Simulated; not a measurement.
All-electron atom: the actinium ion Ac79+ in [Ne] (the NIST ground configuration). All-electron calculation, Dirac Kohn-Sham, BLYP, spin-unpolarised, spherical densities, finite nucleus; Fermi nuclear charge, rms radius 5.6697 fm. Program: a radial shooting solver on a logarithmic mesh with Libxc functionals.

Unscreened Slater integrals over Kohn-Sham orbitals (cm^-1). Large and small components are both included.

F0(2p3/2,2p3/2): 3506800
F2(2p3/2,2p3/2): 1668400
F0(2p3/2,2p1/2): 3807600
G2(2p3/2,2p1/2): 1588500
F0(2p3/2,2s1/2): 3424700
G1(2p3/2,2s1/2): 1939900
F0(2p3/2,1s1/2): 4780500
G1(2p3/2,1s1/2): 781300
F0(2p1/2,2p1/2): 4234800
F0(2p1/2,2s1/2): 3712700
G1(2p1/2,2s1/2): 1845300
F0(2p1/2,1s1/2): 5946400
G1(2p1/2,1s1/2): 958100
F0(2s1/2,2s1/2): 3405200
F0(2s1/2,1s1/2): 4994800
G0(2s1/2,1s1/2): 652470
F0(1s1/2,1s1/2): 1.4693e+07

The run behind this took 0.04 s of wall time on one thread (processor not recorded).
